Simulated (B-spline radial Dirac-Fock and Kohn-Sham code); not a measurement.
# Ionisation of each subshell: Hs⁹⁶⁺

System: the Hs⁹⁶⁺ ion, configuration [Ne] 3s2 (predicted ground configuration); nuclear rms radius 5.9666 fm (A = 269).

Level of theory: multi-electron Dirac-Fock with separately optimised hole states, Breit and Lamb-shift corrections added in first order; an atomic code on a B-spline grid. Correlation energy is missing from these numbers. Energies are counted from the vacuum level.

All terms are in eV, carry their sign (relaxation lowers the binding energy) and add up to the binding energy; ⟨r⟩ is the mean radius of the orbital in the initial state.

```csv
subshell,−ε (Koopmans),relaxation,Gaunt,retardation,QED,binding energy,⟨r⟩ (bohr)
K,185474.0,-38.74,-899.12,76.71,-463.11,184149.7,0.011
L1,45424.9,-5.42,-116.32,8.99,-88.58,45223.6,0.043
L2,44516.5,-9.36,-196.05,11.68,-16.99,44305.8,0.034
L3,35448.6,-4.52,-103.95,28.08,-14.40,35353.8,0.046
M1,18255.9,-0.38,-31.72,3.60,-23.30,18204.1,0.107
```

For the deepest level, K (1s), the Breit terms make up -0.447 % of the binding energy, QED -0.251 % and orbital relaxation -0.021 %.

Going to the tabulated ground configuration of the next ion removes an electron from M1 (3s), computed at 18204.1 eV. NIST lists 18200 ± 400 eV as the ionisation energy of this species (theoretical), -4.11 eV from the computed value, within the stated uncertainty.
